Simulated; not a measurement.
System: Zn2, charge 0, multiplicity 1. SMILES: [Zn].[Zn]
Coordinates optimised at B3LYP-D3(BJ)/def2-TZVP:
```
Zn
Zn 1 3.4198
```

Wanted: atomisation energy (electronic, to ground-state atoms), in kcal/mol. Valence correlation only, unless marked. UHF or UKS for open shells. No spin-orbit coupling. Frozen are the shells of the preceding noble gas and the d and f shells that filled before the atom's block. No relativistic terms. The coupled-cluster limit lacks core correlation, which all-electron functionals hold. Basis-set limits of correlation are two-point, X^-3; Hartree-Fock from the larger set.

```tsv
level	program	atomisation energy (kcal/mol)
revPBE-D4/def2-TZVPD	unnamed code + dftd4	[?]
r2SCAN-D3(BJ)/def2-TZVPD	unnamed code + dftd3	1.6
PBE0-D4/def2-TZVP	unnamed code + dftd4	2.3
PBE0-D4/def2-TZVPD	unnamed code + dftd4	[?]
r2SCANh-D4/def2-TZVPD	unnamed code + dftd4	1.4
r2SCAN0-D4/def2-TZVPD	unnamed code + dftd4	1.3
LC-wPBE-D3(BJ)/def2-TZVPD	unnamed code + dftd3	1.8
wB97X-V/def2-TZVPD	unnamed code	0.5
CCSD/def2-SVP	unnamed code	[?]
CCSD/def2-QZVPPD	unnamed code	-0.4
CCSD(T)/CBS(def2-TZVPPD,def2-QZVPPD)	unnamed code	0.5
```

Task: Some entries are withheld; supply them.

Result: 
- revPBE-D4/def2-TZVPD, atomisation energy (kcal/mol): 2.9
- PBE0-D4/def2-TZVPD, atomisation energy (kcal/mol): 2.4
- CCSD/def2-SVP, atomisation energy (kcal/mol): -1.7
